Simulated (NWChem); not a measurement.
Molecule: CH₅AlCl₂O; SMILES of its parts CO.[Cl][AlH][Cl]

```xyz
10

Al    -0.2132     0.2376     0.5961
H     -0.4605     0.1468     2.1481
Cl     0.4259     2.1032    -0.2493
Cl    -1.4522    -0.9456    -0.6752
C      1.7741    -1.9544    -0.0945
O      1.5294    -0.5871     0.2475
H      1.3311    -2.1967    -1.0705
H      1.3001    -2.5680     0.6805
H      2.8563    -2.1403    -0.0919
H      2.0164     0.0337    -0.3186
```
Atoms are numbered in this order, from 1.

Results from NWChem. Pople sets run with spherical d functions. Structure relaxed at the PBE0/def2-SVP level. B3LYP is NWChem's, with the RPA form of VWN correlation. Atomic charges in e: unrestrained fits to the electrostatic potential beside Mulliken populations; buried atoms are poorly determined by the fit.

For level B3LYP/def2-SVP:

- ESP Al1: 0.63
- Mulliken Al1: 0.66
- Mulliken Cl3: -0.34
- Mulliken Cl4: -0.33
- Mulliken C5: 0.15
- ESP O6: -0.42
- Mulliken O6: -0.34

How do the values read with level Hartree-Fock/6-31G* instead?


| Property | Result |
|---|---|
| ESP Al1 | 0.88 |
| Mulliken Al1 | 0.87 |
| Mulliken Cl3 | -0.44 |
| Mulliken Cl4 | -0.43 |
| Mulliken C5 | -0.19 |
| ESP O6 | -0.53 |
| Mulliken O6 | -0.83 |
